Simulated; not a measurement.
Values are calculated unless marked as measured or tabulated.
Species: Tb. Configuration: [Xe] 4f9 6s2. Level of theory: Dirac Kohn-Sham, PBEsol, spin-unpolarised, spherical densities, finite nucleus; open shells fill j = l - 1/2 first; Fermi nuclear charge, rms radius 5.06 fm (a radial shooting solver on a logarithmic mesh with Libxc functionals).

Unscreened Slater integrals over Kohn-Sham orbitals (cm^-1). Large and small components are both included. Empty in this configuration: 5d3/2.

integral,value
"F0(4f7/2,4f7/2)",227670
"F2(4f7/2,4f7/2)",104080
"F4(4f7/2,4f7/2)",64567
"F6(4f7/2,4f7/2)",46253
"F0(4f7/2,4f5/2)",230000
"F2(4f7/2,4f5/2)",105330
"F4(4f7/2,4f5/2)",65372
"G2(4f7/2,4f5/2)",105100
"G4(4f7/2,4f5/2)",65234
"G6(4f7/2,4f5/2)",46741
"F0(4f7/2,6s1/2)",62366
"G3(4f7/2,6s1/2)",2266.0
"F0(4f7/2,5p3/2)",146310
"F2(4f7/2,5p3/2)",50469
"G2(4f7/2,5p3/2)",28335
"G4(4f7/2,5p3/2)",21249
"F0(4f7/2,5d3/2)",84094
"F2(4f7/2,5d3/2)",17706
"G3(4f7/2,5d3/2)",7240.8
"G5(4f7/2,5d3/2)",5271.2
"F0(4f5/2,4f5/2)",232380
"F2(4f5/2,4f5/2)",106620
"F4(4f5/2,4f5/2)",66208
"F0(4f5/2,6s1/2)",62451
"G3(4f5/2,6s1/2)",2150.2
"F0(4f5/2,5p3/2)",147040
"F2(4f5/2,5p3/2)",50153
"G2(4f5/2,5p3/2)",27653
"G4(4f5/2,5p3/2)",20831
"F0(4f5/2,5d3/2)",84291
"F2(4f5/2,5d3/2)",17380
"G1(4f5/2,5d3/2)",9709.3
"G3(4f5/2,5d3/2)",6934.0
"F0(6s1/2,6s1/2)",47785
"F0(6s1/2,5p3/2)",60108
"G1(6s1/2,5p3/2)",4411.4
"F0(6s1/2,5d3/2)",52088
"G2(6s1/2,5d3/2)",19470
"F0(5p3/2,5p3/2)",123120
"F2(5p3/2,5p3/2)",65862
"F0(5p3/2,5d3/2)",78963
"F2(5p3/2,5d3/2)",32117
"G1(5p3/2,5d3/2)",35309
"G3(5p3/2,5d3/2)",21249
"F0(5d3/2,5d3/2)",61114
"F2(5d3/2,5d3/2)",28553

Cost: the calculation behind this took 0.2 s of wall time on one thread (processor not recorded).
